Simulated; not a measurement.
Values are calculated unless marked as measured or tabulated.
Species: the uranium ion U13+. Configuration: [Xe] 4f14 5d10 6s1 (the NIST ground configuration). Level of theory: scalar-relativistic Kohn-Sham, LDA (Slater exchange, VWN5 correlation), spin-polarised, spherical densities, finite nucleus; open shells are filled with parallel spins first (spin-orbit coupling, left out, can overturn this in heavy ions); Fermi nuclear charge, rms radius 5.8571 fm (a radial shooting solver on a logarithmic mesh with Libxc functionals).

Normalised radial functions P(r) = r R(r), r in bohr:

| r | 5s up | 6s down |
|---|---|---|
| 0.001106 | 0.1592 | 0.0852 |
| 0.001463 | 0.1880 | 0.1006 |
| 0.001952 | 0.2195 | 0.1175 |
| 0.002582 | 0.2499 | 0.1338 |
| 0.003417 | 0.2762 | 0.1479 |
| 0.004521 | 0.2926 | 0.1566 |
| 0.006029 | 0.2898 | 0.1551 |
| 0.007978 | 0.2566 | 0.1373 |
| 0.01056 | 0.1813 | 0.0969 |
| 0.01397 | 0.0560 | 0.0297 |
| 0.01848 | -0.1143 | -0.0615 |
| 0.02465 | -0.3028 | -0.1624 |
| 0.03261 | -0.4291 | -0.2296 |
| 0.04315 | -0.4019 | -0.2140 |
| 0.05709 | -0.1500 | -0.0778 |
| 0.07614 | 0.2835 | 0.1548 |
| 0.1007 | 0.6052 | 0.3234 |
| 0.1333 | 0.4675 | 0.2400 |
| 0.1764 | -0.1943 | -0.1224 |
| 0.2352 | -0.8397 | -0.4479 |
| 0.3113 | -0.6344 | -0.2738 |
| 0.4118 | 0.4176 | 0.3286 |
| 0.5449 | 1.3653 | 0.6634 |
| 0.7268 | 1.3906 | 0.1596 |
| 0.9616 | 0.7692 | -0.7324 |
| 1.272 | 0.2394 | -1.1076 |
| 1.684 | 0.0381 | -0.7474 |
| 2.245 | 0.0024 | -0.2425 |
| 2.971 | 0.0001 | -0.0363 |
| 3.931 | 0.0000 | -0.0020 |

5s up: eigenvalue -510.82 eV, 4 radial nodes at r = 0.0154, 0.0635, 0.164, 0.373 bohr, <r> = 0.662 bohr, 90 % of the charge inside 0.932 bohr. 6s down (empty): eigenvalue -222.78 eV, 5 radial nodes at r = 0.0154, 0.0633, 0.163, 0.357, 0.765 bohr, <r> = 1.28 bohr, 90 % of the charge inside 1.78 bohr.

Time and hardware: the run behind this needed 0.29 s of wall time on one thread (processor not recorded).
